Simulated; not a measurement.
System: CH3Te, charge 1, singlet. A triplet may lie lower; no result for it is given here. CH3Te+ (parent SMILES C[Te], singlet).
B3LYP-D3(BJ)/def2-TZVP minimum from the program:
```
C
H 1 1.0871
H 1 1.0871 2 115.84
H 1 1.1143 2 107.66 3 -120.53
Te 1 2.0880 2 112.55 4 -107.97
```
Charge +1, spin multiplicity 1.

Total energies in def2-TZVPP, 12 correlated electrons, 10 frozen orbitals. Open shells are spin-unrestricted; no spin-orbit coupling. Cores are frozen in correlated methods (noble-gas shells, and filled d and f shells in the p block). Past Kr the def2 sets carry scalar-relativistic core potentials. Spin-orbit terms, left out, reach several kcal/mol for Br and I, and more for heavier atoms. The restricted determinant of CH3Te+ (parent SMILES C[Te], singlet) is unstable towards broken spin symmetry in at least one set run. The spin of CH3Te+ (parent SMILES C[Te], singlet) was assumed, and the state is the lowest spin-restricted solution found for it; a broken-symmetry determinant lies lower, at -306.33953 Eh. The singlet is strongly multireference (largest doubles amplitude 0.64 in CCSDT), and the CCSDT equations may have other solutions, so CCSDT(Q) is only a level to compare with here, not a safe reference.

| method | program | energy (Eh) | minus CCSDT(Q) (mEh) |
|---|---|---|---|
| HF | unnamed code | -306.28967 | 335.49 |
| MP2 | unnamed code | -306.56891 | 56.25 |
| CCSD | unnamed code | -306.60440 | 20.76 |
| CCSD(T) | unnamed code | -306.61865 | 6.52 |
| CCSDT(Q) | unnamed code | -306.62516 | 0.00 |

Rough core times of the program's runs on a shared machine: CCSD(T) 40 s, CCSDT(Q) 10 min.
